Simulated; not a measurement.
Reactions of `BOCCS`.

Isolated molecules relaxed with PBE0-D4/def2-TZVP; ΔE leaves out vibrations. CCSD(T)/CBS is the MP2 limit (def2-TZVPP, def2-QZVPP) plus CCSD(T) − MP2 in def2-TZVPP, frozen cores. This one scheme is used for every species, atoms too. No spin–orbit coupling; open shells (•) take unrestricted orbitals. Spin–orbit coupling would lower the free atoms: a little for B, C, O, S. Each species was taken in one conformer, which may not be the lowest.

**Question.** Order these by ΔE at CCSD(T)/CBS, lowest first. (Best estimate.)
A. `BOCCS` → B• + 2 C• + 7 H• + O• + S•
B. `BOCCS` + H₂O → `BOCCO` + H₂S
C. `BOCCS` + H₂O → `BOCO` + CH₃SH
D. `BOCCS` + H₂ → `CCS` + `BO`
E. `BOCCS` → `CSB(C)O`
F. `BOCCS` + `CCCCCCCC` → `CCCCCCCCCCS` + `BO`
G. `BOCCS` + H₂ → `BOCC` + H₂S

**Answer.** E (-199.4 kJ/mol), D (-97.5 kJ/mol), G (-70.3 kJ/mol), F (-36.8 kJ/mol), C (+33.8 kJ/mol), B (+44.0 kJ/mol), A (+4485.4 kJ/mol).

Largest T1 diagnostic: 0.014, for B•.

Wall times of runs on species here: PBE0-D4/def2-TZVP vibrational analysis (10 runs), 0.15 s to 3.2 min each. They ran on 2 to 4 threads of various Arm Neoverse and Intel Xeon processors (where recorded). Some shared hosts; development build.
